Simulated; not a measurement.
The einsteinium anion Es- inside a hard spherical wall (all orbitals vanish at R), configuration held at [Rn] 5f12 7s2 and not refilled when levels cross. Method: scalar-relativistic Kohn-Sham, PBE, spin-unpolarised, spherical densities, finite nucleus; Fermi nuclear charge, rms radius 5.85 fm (estimated from 0.836 A^(1/3) + 0.57 fm); computed with a radial shooting solver on a logarithmic mesh with Libxc functionals. Eigenvalues in eV, with the zero of energy where the potential of the charges vanishes at infinity; a dash marks a level that is unbound or too diffuse for the functional's potential to be trusted. A positive occupied level is held by the wall or, in an anion where self-interaction has pushed it up, behind a barrier. The pressure on the wall is -dE/dV.

R (bohr)  E (hartree)  kinetic (hartree)    e(6s)    e(6p)   e(7s)  e(7p, empty)  e(6d, empty)   e(5f)  pressure (GPa)
15        -33794.5170          41066.334  -49.897  -17.127   0.715             -             -   3.587          0.0159
12        -33794.5103          41066.337  -49.204  -16.472   1.096             -             -   4.278          0.0600
8         -33794.4601          41066.525  -47.232  -14.554   2.666         5.808         6.548   6.223            1.21
5         -33794.0754          41067.897  -42.121   -9.798   9.559        17.435        13.104  11.351            35.2
4         -33793.3543          41070.704  -37.188   -5.314  19.223        32.558        19.866  16.546             189
3.5       -33792.3914          41074.595  -32.467   -0.809  30.163        48.472        26.655  21.739             531
3         -33790.1778          41083.437  -24.324    7.639  51.818        77.863        39.158  31.026            1750
2.5       -33784.3926          41105.425   -8.721   25.690  99.047        137.57        65.216  48.897            6990

Run times: 8 timed runs behind this took 0.17 to 1.3 s of wall time each (median 0.18 s), on one thread (processor not recorded).
